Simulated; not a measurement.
Reactions of `C[CH](F)[GaH][NH2]`.

Calculated with an electronic-structure code (gas phase, PBE0-D4/def2-TZVP geometries, no zero-point term in ΔE). CCSD(T)/CBS adds triple-zeta CCSD(T) − MP2 to the extrapolated MP2 energy (def2 sets, frozen cores). This one scheme is used for every species. DFT in def2-TZVPP. B3LYP here is the variant with VWN-RPA as its local correlation; programs differ in this. For Ga outer-core shells are correlated without core-valence functions, which leaves a few kJ/mol of doubt a bond. Scalar relativity is left out up to krypton. Each species was taken in one conformer, which may not be the lowest.

```tsv
reaction	B3LYP-D4 (kcal/mol)	HF/CBS(def2) (kcal/mol)	ωB97X-V (kcal/mol)	PBE0-D4 (kcal/mol)	CCSD(T)/CBS(def2) (kcal/mol)
`C[CH](F)[GaH][NH2]` + `O[SiH2]O` → `[NH2][GaH][O][SiH2]O` + `CCF`	-27.8	-33.5	-27.9	-26.5	-27.1
`C[CH](F)[GaH][NH2]` + `OC(F)F` → `CC(F)OC(F)F` + `[NH2][GaH2]`	2.8	-2.4	0.7	2.6	3.7
`C[CH](F)[GaH][NH2]` → `[CH]F` + `[CH3][GaH][NH2]`	83.8	71.2	84.9	89.0	83.4
`C[CH](F)[GaH][NH2]` + H₂O → `[NH2][GaH][OH]` + `CCF`	-21.6	-28.3	-22.5	-20.6	-20.8
`C[CH](F)[GaH][NH2]` + NH₃ → `[NH2][GaH][NH2]` + `CCF`	-15.6	-22.0	-16.6	-15.5	-16.4
`C[CH](F)[GaH][NH2]` + `CB(N)S` → `CSB(C)N` + `[NH2][GaH][CH2]F`	5.8	5.8	6.0	5.7	6.2
```

Largest T1 diagnostic: 0.018, for `[CH]F`.

Wall times of runs on species here: PBE0-D4/def2-TZVP vibrational analysis (11 runs), 0.8 s to 2.1 min each. They ran on 2 to 4 threads of various AMD EPYC and Arm Neoverse processors (where recorded). Some shared hosts; development build.
